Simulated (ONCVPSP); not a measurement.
Pseudopotential generation for Si (Z = 14): ONCV, PBEsol, scalar-relativistic.

- Element: Si (Z = 14)
- Generator: ONCVPSP 4.0.1
- Type: optimised norm-conserving Vanderbilt (ONCV)
- Functional: PBEsol
- Relativity: scalar-relativistic
- Frozen core: [Ne]
- Valence charge: 4
- Reference configuration: 3s2 3p2
- Partial waves: 3s: rc 1.30 bohr, ncon 4, nbas 7, qcut 4.5 1/bohr, 2 projectors, debl 2.9 Ha; 3p: rc 1.80 bohr, ncon 4, nbas 7, qcut 4.9 1/bohr, 1 projector
- Local potential: polynomial inside 1.20 bohr (lpopt 5, dvloc0 3 Ha)
- Core correction: Teter function, fcfact 5.25, rcfact 1.7

All-electron outer shells of the reference configuration (PBEsol, scalar-relativistic, ld1.x):

```csv
shell,level (eV),outermost node (bohr),outermost maximum (bohr)
2s,-139.13,0.15,0.45
2p,-95.42,–,0.39
3s,-10.77,0.72,1.80
3p,-4.06,0.72,2.17
```

(1) Does the generator finish with these settings?

Results:

(1) No. ONCVPSP 4.0.1 stopped with "optimize: ERROR ps0norm > uunorm, code will stop": the continuity conditions at rc already need more norm inside rc than the all-electron wave has, so norm conservation cannot be met. It happened in the s channel.

The ONCVPSP run behind this lasted 0.19 s of wall time on one thread (processor not recorded).
